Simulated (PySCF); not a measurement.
Cl4V (SMILES [Cl][V]([Cl])([Cl])[Cl]), doublet, geometry from GFN2-xTB (such geometries of metal compounds can be far from the true shape). Base run: DF-BLYP/aug-cc-pVDZ (PySCF).

Here is a job for PySCF.
```python
from pyscf import gto, scf, dft
import numpy

mol = gto.Mole()
mol.atom = '''
    V     0.00000000    0.00000000    0.00000000
    Cl    1.68640898   -0.39049992   -1.07430154
    Cl    0.63181644    0.30687967    1.91238648
    Cl   -0.90946576    1.55036739   -0.95907361
    Cl   -1.40875965   -1.46674714    0.12098867
'''
mol.basis = 'aug-cc-pvdz'
mol.spin = 1
mol.verbose = 4
mol.build()
print('smallest overlap eigenvalue', numpy.linalg.eigvalsh(mol.intor('int1e_ovlp'))[0])

mf = dft.UKS(mol)
mf.xc = 'blyp'
mf = mf.density_fit(auxbasis='def2-universal-jkfit')
mf.kernel()
```

Variants of this job, named by their change (the `remove_linear_dep_` rows call `scf.addons.remove_linear_dep_(mf, threshold=t, lindep=t)`, with the trigger `lindep` set to the same value t as the threshold):

```csv
change,ΔE vs base (mEh),basis functions,orbitals kept,dipole (D),SCF cycles,outcome
base,0.000,167,167,0.00,13,converged
remove_linear_dep_ threshold = 1e-3,-,167,-,-,50,not converged
remove_linear_dep_ threshold = 1e-5,0.000,167,167,0.00,13,converged
remove_linear_dep_ threshold = 1e-4,-,167,-,-,50,not converged
cart = on,-12.945,185,185,0.00,13,converged
remove_linear_dep_ threshold = 1e-6,0.000,167,167,0.00,13,converged
remove_linear_dep_ threshold = 1e-8,0.000,167,167,0.00,13,converged
remove_linear_dep_ threshold = 1e-2,-,167,-,-,50,not converged
```

Open shells are given as the SCF converged; they aren't shown to be the lowest states, and a large step between rows can be another state.
